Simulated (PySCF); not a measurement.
SMILES C[Si](C)(O)S[SiH3], singlet (GFN2-xTB optimised geometry):

```
16

Si    -1.934    -1.310     0.000
S      0.209    -1.310     0.000
Si     0.656    -0.250     1.823
C      1.522     1.395     1.430
C      1.719    -1.336     2.963
O     -0.838     0.000     2.451
H     -2.418     0.064     0.000
H     -2.228    -1.991    -1.251
H     -2.421    -2.053     1.154
H      2.421     1.229     0.845
H      1.812     1.918     2.337
H      0.876     2.053     0.857
H      2.629    -1.646     2.462
H      2.003    -0.802     3.865
H      1.186    -2.235     3.259
H     -0.950     0.450     3.285
```

Computed with CAM-B3LYP/def2-TZVP run with PySCF.

What are the frontier orbital energies and the dipole moment?

HOMO-2 -9.94 eV, HOMO-1 -9.59 eV, HOMO -8.23 eV, LUMO 1.17 eV, LUMO+1 1.38 eV; dipole moment 2.91 D.

On the same geometry PBE/def2-TZVP run with PySCF gives HOMO-2 -7.09 eV, HOMO-1 -7.05 eV, HOMO -5.77 eV, LUMO -0.54 eV, LUMO+1 -0.41 eV; dipole moment 2.83 D.

Meta-Löwdin charges at CAM-B3LYP/def2-TZVP: Si1 0.52, S2 -0.46, Si3 1.12, C4 -0.62, C5 -0.62, O6 -0.76, H7 -0.10, H8 -0.10, H9 -0.10, H10 0.13, H11 0.12, H12 0.13, H13 0.13, H14 0.12, H15 0.13, H16 0.35.
